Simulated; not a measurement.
Question: Species: At IX. Configuration: [Kr] 4d10 4f14 5s2 5p(1/2: 1, 3/2: 4) 5d10 (not the ground configuration). All-electron calculation, Dirac Kohn-Sham, PBE, spin-unpolarised, spherical densities, finite nucleus; Fermi nuclear charge, rms radius 5.5391 fm. Program: a radial shooting solver on a logarithmic mesh with Libxc functionals.

Spin-orbit splittings of the eigenvalues, e(l+1/2) - e(l-1/2), with zeta = 2 splitting/(2l+1) and mean radii in bohr:

shell  occ.  splitting (eV)  zeta (eV)  <r> j=l-1/2  <r> j=l+1/2
2p        6            2600       1733      0.05196      0.06126
3p        6               ?          ?       0.1559       0.1728
3d       10           123.3      49.31       0.1498       0.1548
4p        6           146.5      97.67       0.3631       0.3980
4d       10           27.35      10.94       0.3996       0.4105
4f       14           6.529      1.865       0.4135       0.4193
5p        5           30.90      20.60       0.8240       0.9027
5d       10           4.456      1.782        1.040        1.067

Estimate the 3p splitting.

Answer: 586.1 eV (zeta = 390.8 eV).

Time and hardware: the run behind this needed 0.2 s of wall time on one thread (processor not recorded).
